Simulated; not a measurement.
**A geometry optimisation of C8H20O4W with PBE-D3(BJ)/def2-SVP**

The starting geometry of this gas-phase triplet was optimised with GFN2-xTB.

```xyz
33

C    -1.3198    2.3862    0.3080
C    -0.5225    2.9063    1.5092
C     2.4490    1.5238   -0.8033
C     2.9277    0.5536   -1.8068
C     1.7844   -2.8415   -0.0238
C     2.8074   -2.3499    0.9188
C    -2.6940   -1.5840    0.2252
C    -3.5167   -0.8683   -0.8522
O    -1.2468    0.9949    0.2331
O     1.4530    0.9900    0.0197
O     1.1456   -1.8035   -0.6922
O    -1.3496   -1.6507   -0.1396
W     0.0416   -0.3409   -0.1524
H    -2.3773    2.6968    0.3995
H    -0.9080    2.8206   -0.6290
H    -0.5004    3.9936    1.5190
H     0.4959    2.5130    1.4408
H    -0.9763    2.5477    2.4313
H     3.2940    1.8542   -0.1505
H     2.0738    2.4428   -1.3026
H     3.3345    0.8843   -2.7422
H    -0.1106    0.0152   -1.8641
H     2.8269   -0.4991   -1.5954
H     2.2488   -3.5269   -0.7728
H     1.0197   -3.4587    0.5118
H     3.2796   -3.0152    1.6142
H     0.2752   -0.6266    1.5637
H     3.0123   -1.2922    0.9460
H    -2.7814   -1.0308    1.1859
H    -3.0855   -2.6079    0.3715
H    -4.5538   -0.7643   -0.5417
H    -3.4742   -1.4343   -1.7811
H    -3.0804    0.1198   -1.0170
```

Problem. Predict what it relaxes into with PBE-D3(BJ)/def2-SVP.

Solution. It rearranges, giving a structure given below by its coordinates. Contacts that open: W13–H22 (1.75 → 3.11 Å). Contacts that close: C4–H22 (3.09 → 1.11 Å).

The energy falls by 3.61 eV over 44 steps:

| step | E − E(last) (eV) |
| --- | --- |
| 1 | 3.609 |
| 6 | 2.467 |
| 11 | 2.302 |
| 15 | 2.220 |
| 20 | 0.678 |
| 25 | 0.081 |
| 30 | 0.045 |
| 34 | 0.025 |
| 39 | 0.002 |
| 44 | 0.000 |

Final geometry (Å):

| atom | x (Å) | y (Å) | z (Å) |
| --- | --- | --- | --- |
| C | -0.7643 | 2.3766 | 1.2042 |
| C | -1.0786 | 2.3803 | 2.6952 |
| C | 2.0230 | 1.1208 | -1.4862 |
| C | 1.9855 | -0.0060 | -2.5159 |
| C | 2.1952 | -2.6679 | 0.7970 |
| C | 3.4460 | -1.8915 | 0.6034 |
| C | -3.0035 | -0.8488 | -0.3660 |
| C | -3.5376 | -0.8316 | -1.7910 |
| O | -1.0637 | 1.1300 | 0.6103 |
| O | 1.4915 | 0.7662 | -0.2244 |
| O | 1.0460 | -2.0070 | 0.3165 |
| O | -1.6281 | -1.1791 | -0.3421 |
| W | 0.0244 | -0.4237 | 0.2518 |
| H | -1.3783 | 3.1474 | 0.6843 |
| H | 0.3090 | 2.6223 | 1.0283 |
| H | -0.8632 | 3.3756 | 3.1345 |
| H | -0.4624 | 1.6246 | 3.2223 |
| H | -2.1468 | 2.1431 | 2.8741 |
| H | 3.0762 | 1.4470 | -1.3234 |
| H | 1.4750 | 2.0115 | -1.8767 |
| H | 2.4191 | 0.3315 | -3.4794 |
| H | 0.9420 | -0.3341 | -2.7153 |
| H | 2.5604 | -0.8858 | -2.1620 |
| H | 2.2592 | -3.6636 | 0.2973 |
| H | 2.0277 | -2.8933 | 1.8840 |
| H | 4.4178 | -2.4069 | 0.6116 |
| H | 0.5004 | -0.1739 | 1.8808 |
| H | 3.4086 | -0.7920 | 0.6247 |
| H | -3.1280 | 0.1481 | 0.1178 |
| H | -3.5524 | -1.5970 | 0.2500 |
| H | -4.6201 | -0.5896 | -1.7982 |
| H | -3.3987 | -1.8171 | -2.2794 |
| H | -3.0090 | -0.0679 | -2.3970 |

No frequencies were run, so the end isn't proven a minimum. Open shells are spin-unrestricted. The triplet needn't be the ground state. Atoms past krypton carry core potentials, without spin–orbit terms. Run with an electronic-structure code, 4.5 min on 8 threads of Intel(R) Xeon(R) Platinum 8375C CPU @ 2.90GHz (Ice Lake), on a shared host.
